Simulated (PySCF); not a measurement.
Field gradients from PBE0/pcSseg-1 densities (PySCF, non-relativistic) at GFN2-xTB geometries, isolated species, one conformer each; χzz is the principal value of largest magnitude, with Q(14N) = 0.02044 b. GFN2-xTB bond lengths can be off by several hundredths of an ångström, more for odd bonds, and the gradients follow them. These gradients aren't converged with respect to the basis.

**Question.** These 14N couplings (χzz in MHz, η) are listed in rising order: (-6.742, 0.10); (-6.311, 0.17); (-6.010, 0.06); (-5.376, 0.02); (-5.011, 0.47); (-4.616, 0.11). Assign them to: N7 (pyridine-type nitrogen) in `[Cl:1][c:2]1[n:3][cH:4][cH:5][n:6][n:7]1`; N5 (pyridine-type nitrogen) in `[CH2:1]=[CH:2][n:3]1[n:4][n:5][cH:6][c:7]1[Cl:8]`; N6 (pyridine-type nitrogen) in `[CH:1]#[C:2][c:3]1[cH:4][n:5][n:6][cH:7][c:8]1[F:9]`; the pyridine-type nitrogen of `Oc1ocnc1Cl`; N6 (pyridine-type nitrogen) in `[Cl:1][c:2]1[cH:3][cH:4][n:5][n:6][n:7]1`; the imine nitrogen of `[H]/N=C\C(=C)C(=C)F`.

**Answer.** -6.742 MHz, η 0.10: N6 (pyridine-type nitrogen) in `[Cl:1][c:2]1[cH:3][cH:4][n:5][n:6][n:7]1`; -6.311 MHz, η 0.17: N6 (pyridine-type nitrogen) in `[CH:1]#[C:2][c:3]1[cH:4][n:5][n:6][cH:7][c:8]1[F:9]`; -6.010 MHz, η 0.06: N7 (pyridine-type nitrogen) in `[Cl:1][c:2]1[n:3][cH:4][cH:5][n:6][n:7]1`; -5.376 MHz, η 0.02: N5 (pyridine-type nitrogen) in `[CH2:1]=[CH:2][n:3]1[n:4][n:5][cH:6][c:7]1[Cl:8]`; -5.011 MHz, η 0.47: the imine nitrogen of `[H]/N=C\C(=C)C(=C)F`; -4.616 MHz, η 0.11: the pyridine-type nitrogen of `Oc1ocnc1Cl`.

All sites together:

```tsv
nucleus	site	Vzz (au)	η	χzz (MHz)
14N	N7 (pyridine-type nitrogen) in [Cl:1][c:2]1[n:3][cH:4][cH:5][n:6][n:7]1	-1.251	0.06	-6.010
14N	N5 (pyridine-type nitrogen) in [CH2:1]=[CH:2][n:3]1[n:4][n:5][cH:6][c:7]1[Cl:8]	-1.119	0.02	-5.376
14N	N6 (pyridine-type nitrogen) in [CH:1]#[C:2][c:3]1[cH:4][n:5][n:6][cH:7][c:8]1[F:9]	-1.314	0.17	-6.311
14N	the pyridine-type nitrogen of Oc1ocnc1Cl	-0.961	0.11	-4.616
14N	N6 (pyridine-type nitrogen) in [Cl:1][c:2]1[cH:3][cH:4][n:5][n:6][n:7]1	-1.404	0.10	-6.742
14N	the imine nitrogen of [H]/N=C\C(=C)C(=C)F	-1.043	0.47	-5.011
```

Timing: 6 timed runs behind this (PBE0/pcSseg-1 NMR shielding; inputs of 9 to 13 atoms) needed 14 to 29 s of wall time each (median 21 s), on one thread of various Arm Neoverse and Intel Xeon processors (where recorded). Some hosts were shared with other jobs, which can slow a run.
